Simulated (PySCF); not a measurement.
**A small calculation by hand: chemical shift, span and skew from a shielding tensor**

Al2(mu-Me)2(H)4 (C2H10Al2), SMILES [CH3][AlH2].[CH3][AlH2] (of the two monomers; the molecule is their bridged dimer), neutral, multiplicity 1. Atoms are numbered in the order given.

```xyz
14

Al     0.0000    -1.2783    -0.1123
Al     0.0000     1.2783    -0.1123
C     -1.6742     0.0000     0.1995
H     -2.2024    -0.8538    -0.2660
H     -2.2024     0.8538    -0.2660
H     -1.9290     0.0000     1.2701
H      0.0000    -1.7771    -1.6171
H      0.0000    -2.2443     1.1413
C      1.6742     0.0000     0.1995
H      2.2024     0.8538    -0.2660
H      2.2024    -0.8538    -0.2660
H      1.9290     0.0000     1.2701
H      0.0000     1.7771    -1.6171
H      0.0000     2.2443     1.1413
```

Geometry optimised at ωB97X-D3(BJ)/def2-SVP. The isomer is the one that the SMILES or the coordinates give; other isomers of the formula were not compared.

GIAO shieldings from PySCF with PBE0/pcSseg-1, non-relativistic, no solvent. The symmetric part of the tensor of C3 has the principal values 186.5, 195.0, 210.9 ppm. The same nucleus in TMS has σ = 186.3 ppm at this level (PySCF, at its B3LYP-D3(BJ)/def2-TZVP geometry).

Problem. Work out the isotropic shielding, the ¹³C shift against TMS, the span and the skew.

Solution. 
σ(iso) = (σ11 + σ22 + σ33)/3 = 197.5 ppm. δ = σ(ref) − σ(iso) = 186.3 − (197.5) = -11.2 ppm.
Span Ω = σ33 − σ11 = 24.4 ppm. Skew κ = 3(σ(iso) − σ22)/Ω = 0.30. Tumbling in solution averages the tensor to δ; in a static solid the shielding alone would spread this spin-1/2 line over Ω.
